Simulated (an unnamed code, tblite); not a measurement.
Removing and adding an electron: CoH(CO)4 (C4HCoO4). The state is a singlet with charge 0. Geometry: r2SCAN-D4/def2-SVP. The unnamed code, gas phase; energy differences of separate SCF runs; the oxidised species was run as a doublet alone; the reduced species was run as a doublet alone.

```csv
atom,x (Å),y (Å),z (Å)
Co1,-0.019,-0.057,0.029
H2,-0.433,-1.320,0.667
C3,0.482,1.473,-0.744
O4,0.803,2.454,-1.240
C5,0.628,0.205,1.662
O6,1.023,0.317,2.734
C7,-1.779,0.064,-0.177
O8,-2.921,0.086,-0.280
C9,0.842,-1.214,-1.008
O10,1.374,-2.009,-1.643
```

The xTB rows come from tblite.

| level | −HOMO (eV) | vertical IE (eV) | −LUMO (eV) | vertical EA (eV) | HOMO–LUMO gap (eV) | IE − EA (eV) | remarks |
| --- | --- | --- | --- | --- | --- | --- | --- |
| GFN2-xTB | 11.17 | 14.00 | 7.99 | 5.22 | 3.17 | 8.78 | – |
| r2SCAN-D4/def2-TZVP | 6.73 | 9.28 | 2.35 | – | 4.38 | – | – |
| r2SCAN-D4/def2-TZVPD | 6.75 | – | 2.37 | -0.01 | 4.38 | – | HOMO above zero (-1 doublet) |
| PBE0-D4/def2-TZVPD | 7.74 | – | 1.14 | -0.07 | 6.60 | – | HOMO above zero (-1 doublet) |

Task: Estimate the rows for GFN1-xTB, PBE-D4/def2-TZVP, PBE-D4/def2-TZVPD, PBE0-D4/def2-TZVP.

Result: 
| level | −HOMO (eV) | vertical IE (eV) | −LUMO (eV) | vertical EA (eV) | HOMO–LUMO gap (eV) | IE − EA (eV) | remarks |
| --- | --- | --- | --- | --- | --- | --- | --- |
| GFN1-xTB | 12.60 | 15.72 | 8.86 | 5.95 | 3.75 | 9.77 | – |
| PBE-D4/def2-TZVP | 6.53 | 9.37 | 2.47 | – | 4.07 | – | – |
| PBE-D4/def2-TZVPD | 6.57 | – | 2.51 | -0.02 | 4.05 | – | HOMO above zero (-1 doublet) |
| PBE0-D4/def2-TZVP | 7.72 | 8.97 | 1.09 | – | 6.63 | – | – |

Relaxing the oxidised species (r2SCAN-D4/def2-SVP) changes its energy by -0.76 eV at PBE-D4/def2-TZVP, so the adiabatic ionisation energy to this nearest minimum is 8.61 eV. At PBE0-D4/def2-TZVP it is 7.97 eV.  Relaxing the reduced species (r2SCAN-D4/def2-SVPD) changes its energy by -0.87 eV at PBE-D4/def2-TZVPD, so the adiabatic electron affinity to this nearest minimum is 0.84 eV. At PBE0-D4/def2-TZVPD it is 0.61 eV. The highest occupied level of the relaxed charge -1 doublet lies above zero (up to 0.95 eV). By energy differences its removal costs 0.84 eV (each at its own geometry, to the charge 0 singlet, at PBE-D4/def2-TZVPD); the vertical value is larger still, so the positive level points to self-interaction error.     A HOMO above zero means that the electron is unbound at that level or that self-interaction error raises the level; the energy of removing that electron tells which. Raw xTB energy differences between charge states are shifted by several eV; the methods need an empirical correction for them. A negative affinity means that the extra electron isn't bound; its size then hangs on the basis.

Wall-clock times with 10 atoms in the input: PBE-D4/def2-TZVP single point in the unnamed code (3 runs), 3.9 to 21 s each on 4 threads; PBE-D4/def2-TZVPD single point in the unnamed code (3 runs), 6.5 to 19 s each on 4 threads; r2SCAN-D4/def2-TZVPD single point in the unnamed code (2 runs), 11 to 34 s each on 4 threads; PBE0-D4/def2-TZVPD single point in the unnamed code (2 runs), 12 to 39 s each on 4 threads; PBE0-D4/def2-TZVP single point in the unnamed code (2 runs), 8.5 to 89 s each on 4 threads; r2SCAN-D4/def2-TZVP single point in the unnamed code (2 runs), 9 s to 2 min each on 4 threads. They ran on Arm Neoverse V2. The hosts were shared, so the times are rough. The unnamed code was a development build.
